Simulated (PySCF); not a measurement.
Field gradients from PBE0/pcSseg-1 densities (PySCF, non-relativistic) at GFN2-xTB geometries, isolated species, one conformer each; χzz is the principal value of largest magnitude, with Q(14N) = 0.02044 b, Q(17O) = −0.0256 b, Q(35Cl) = −0.0817 b. Where η is near 1, a small change in the tensor can flip the sign of χzz. GFN2-xTB bond lengths can be off by several hundredths of an ångström, more for odd bonds, and the gradients follow them. A larger basis could move these couplings by a tenth or more.

These 14N couplings (χzz in MHz, η) are listed in rising order: (-5.170, 0.18); (-4.689, 0.05); (-4.213, 0.35); (-0.344, 0.64); (3.059, 0.79). Assign them to: the nitrile nitrogen of `C[P@H](=S)CCC#N`; the ammonium nitrogen of `CO[C@@H](C)[N+]1(C)CCC1`; N6 (nitrogen bonded to P and H) in `[CH3:1][C@@H:2]1[C@@H:3]([SiH3:4])[P@:5]1(=[NH:6])[N:7]([CH3:8])[CH3:9]`; N9 (silicon-bound nitrogen) in `[CH3:1][C:2](=[O:3])[O:4][C@@H:5]1[CH2:6][CH2:7][Si:8]1([NH2:9])[NH2:10]`; N6 (pyridine-type nitrogen) in `[CH3:1][C:2]([CH3:3])([CH3:4])[c:5]1[n:6][n:7][cH:8][s:9]1`.

-5.170 MHz, η 0.18: N6 (pyridine-type nitrogen) in `[CH3:1][C:2]([CH3:3])([CH3:4])[c:5]1[n:6][n:7][cH:8][s:9]1`; -4.689 MHz, η 0.05: the nitrile nitrogen of `C[P@H](=S)CCC#N`; -4.213 MHz, η 0.35: N9 (silicon-bound nitrogen) in `[CH3:1][C:2](=[O:3])[O:4][C@@H:5]1[CH2:6][CH2:7][Si:8]1([NH2:9])[NH2:10]`; -0.344 MHz, η 0.64: the ammonium nitrogen of `CO[C@@H](C)[N+]1(C)CCC1`; 3.059 MHz, η 0.79: N6 (nitrogen bonded to P and H) in `[CH3:1][C@@H:2]1[C@@H:3]([SiH3:4])[P@:5]1(=[NH:6])[N:7]([CH3:8])[CH3:9]`.

Question: Rank these 17O sites by the size of the quadrupole coupling, smallest first.
A. O6 (siloxane oxygen) in `[CH3:1][O:2][Si@:3]([SiH3:4])([Cl:5])[O:6][SiH3:7]`
B. O7 (silanol oxygen) in `[CH3:1][Si@:2]([SiH3:3])([Cl:4])[O:5][SiH2:6][OH:7]`
C. O4 (siloxane oxygen) in `[SiH3:1][O:2][SiH2:3][O:4][SiH2:5][CH2:6][Cl:7]`
D. O2 (silyl ether oxygen) in `[CH3:1][O:2][Si@@H:3]([O:4][SiH3:5])[SiH2:6][Cl:7]`
E. The ether oxygen of `CO[C@@H](C)[N+]1(C)CCC1`
F. O4 (ester single-bonded oxygen) in `[CH3:1][C:2](=[O:3])[O:4][C@@H:5]1[CH2:6][CH2:7][Si:8]1([NH2:9])[NH2:10]`

Answer: C (6.222 MHz), A (6.729 MHz), B (9.024 MHz), F (9.516 MHz), D (10.30 MHz), E (12.30 MHz).

These 35Cl couplings (χzz in MHz, η) are listed in rising order: (-79.00, 0.02); (-41.19, 0.01); (-37.25, 0.10). Assign them to: the silicon-bound chlorine of `C[Si@]([SiH3])(Cl)O[SiH2]O`; Cl8 (alkyl chlorine) in `[CH2:1]=[C:2]([CH3:3])[SiH2:4][C@H:5]([F:6])[CH:7]([Cl:8])[Cl:9]`; the silicon-bound chlorine of `CO[Si@@H](O[SiH3])[SiH2]Cl`.

-79.00 MHz, η 0.02: Cl8 (alkyl chlorine) in `[CH2:1]=[C:2]([CH3:3])[SiH2:4][C@H:5]([F:6])[CH:7]([Cl:8])[Cl:9]`; -41.19 MHz, η 0.01: the silicon-bound chlorine of `CO[Si@@H](O[SiH3])[SiH2]Cl`; -37.25 MHz, η 0.10: the silicon-bound chlorine of `C[Si@]([SiH3])(Cl)O[SiH2]O`.

All sites together:

| nucleus | site | Vzz (au) | η | χzz (MHz) |
| --- | --- | --- | --- | --- |
| 14N | the nitrile nitrogen of C[P@H](=S)CCC#N | -0.976 | 0.05 | -4.689 |
| 14N | the ammonium nitrogen of CO[C@@H](C)[N+]1(C)CCC1 | -0.072 | 0.64 | -0.344 |
| 14N | N6 (nitrogen bonded to P and H) in [CH3:1][C@@H:2]1[C@@H:3]([SiH3:4])[P@:5]1(=[NH:6])[N:7]([CH3:8])[CH3:9] | 0.637 | 0.79 | 3.059 |
| 14N | N9 (silicon-bound nitrogen) in [CH3:1][C:2](=[O:3])[O:4][C@@H:5]1[CH2:6][CH2:7][Si:8]1([NH2:9])[NH2:10] | -0.877 | 0.35 | -4.213 |
| 14N | N6 (pyridine-type nitrogen) in [CH3:1][C:2]([CH3:3])([CH3:4])[c:5]1[n:6][n:7][cH:8][s:9]1 | -1.076 | 0.18 | -5.170 |
| 17O | O4 (ester single-bonded oxygen) in [CH3:1][C:2](=[O:3])[O:4][C@@H:5]1[CH2:6][CH2:7][Si:8]1([NH2:9])[NH2:10] | 1.582 | 0.37 | -9.516 |
| 17O | O7 (silanol oxygen) in [CH3:1][Si@:2]([SiH3:3])([Cl:4])[O:5][SiH2:6][OH:7] | 1.500 | 0.43 | -9.024 |
| 17O | the ether oxygen of CO[C@@H](C)[N+]1(C)CCC1 | -2.044 | 0.98 | 12.30 |
| 17O | O6 (siloxane oxygen) in [CH3:1][O:2][Si@:3]([SiH3:4])([Cl:5])[O:6][SiH3:7] | 1.119 | 0.08 | -6.729 |
| 17O | O2 (silyl ether oxygen) in [CH3:1][O:2][Si@@H:3]([O:4][SiH3:5])[SiH2:6][Cl:7] | 1.713 | 0.28 | -10.30 |
| 17O | O4 (siloxane oxygen) in [SiH3:1][O:2][SiH2:3][O:4][SiH2:5][CH2:6][Cl:7] | 1.034 | 0.17 | -6.222 |
| 35Cl | the silicon-bound chlorine of C[Si@]([SiH3])(Cl)O[SiH2]O | 1.940 | 0.10 | -37.25 |
| 35Cl | Cl8 (alkyl chlorine) in [CH2:1]=[C:2]([CH3:3])[SiH2:4][C@H:5]([F:6])[CH:7]([Cl:8])[Cl:9] | 4.115 | 0.02 | -79.00 |
| 35Cl | the silicon-bound chlorine of CO[Si@@H](O[SiH3])[SiH2]Cl | 2.146 | 0.01 | -41.19 |

Timing: 10 timed runs behind this (PBE0/pcSseg-1 NMR shielding; inputs of 15 to 25 atoms) took 28 to 95 s of wall time each (median 59 s), on one thread of various Arm Neoverse and Intel Xeon processors (where recorded). Some hosts were shared, so the times are rough.
